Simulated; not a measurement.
Species: Fr56+. Configuration: [Ar] 3d10 4s2 4p1. Method: non-relativistic Kohn-Sham, TPSS, spin-polarised, spherical densities, point nucleus; open shells are filled with parallel spins first (spin-orbit coupling, left out, can overturn this in heavy ions); meta-GGA in the generalised Kohn-Sham scheme; relativity is left out, which matters for an element this heavy; computed with a radial shooting solver on a logarithmic mesh with Libxc functionals.

Radial electron density D(r) = 4 pi r^2 rho(r):

r (bohr),D(r) (e/bohr),spin D(r)
0.001179,6.768,0.0000186
0.001499,10.35,0.0000575
0.001905,15.58,0.000162
0.002422,23.01,0.000430
0.003079,33.18,0.00110
0.003883,45.91,0.00266
0.004936,61.83,0.00643
0.006275,79.37,0.0151
0.007978,95.99,0.0340
0.01014,108.1,0.0733
0.01289,112.4,0.149
0.01626,109.0,0.276
0.02067,103.1,0.473
0.02628,104.8,0.707
0.0334,121.3,0.866
0.04246,145.2,0.768
0.05355,155.7,0.369
0.06808,142.0,-0.000881
0.08654,123.1,0.374
0.11,126.9,1.43
0.1399,135.9,1.57
0.1764,108.4,0.299
0.2242,55.41,0.509
0.285,24.66,3.36
0.3624,14.66,4.13
0.4606,5.823,1.83
0.5809,0.9896,0.318
0.7385,0.05022,0.0167
0.9388,0.0006130,0.000214

D(r) has 3 maxima, at r = 0.0129, 0.0527, 0.135 bohr, and minima at 0.0228, 0.0938 bohr, inside which lie 1.95, 11.51 electrons.

Timing: the calculation behind this took 0.12 s (wall time) on one thread (processor not recorded).
